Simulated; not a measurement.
The gradient vanishes at this geometry of LaH3.

```xyz
4

La     0.0001     0.0000     0.0000
H      2.1359     0.0000     0.0000
H     -1.0679     1.8496     0.0000
H     -1.0679    -1.8496     0.0000
```
Charge 0, spin multiplicity 1.

Problem. Is this stationary point a minimum or a saddle point for MP2/def2-TZVP with def2 ECPs, restricted, no frozen orbitals as run? Give the evidence from the Hessian.

Solution. First-order saddle, 256i cm⁻¹. Modes (cm⁻¹): 256i, 574, 574, 1374, 1374, 1433. The lowest imaginary mode moves mainly H2, H3, H4. Stepping along it and relaxing lowers the energy by 1.57 kcal/mol: the bonds are kept, in a shape that is pyramidal, angles summing to 334° (that point against this one: sorted bond angles differing by up to 9°), and the point group is then C3v (minimum). Spin–orbit coupling is left out, which matters for heavy atoms.
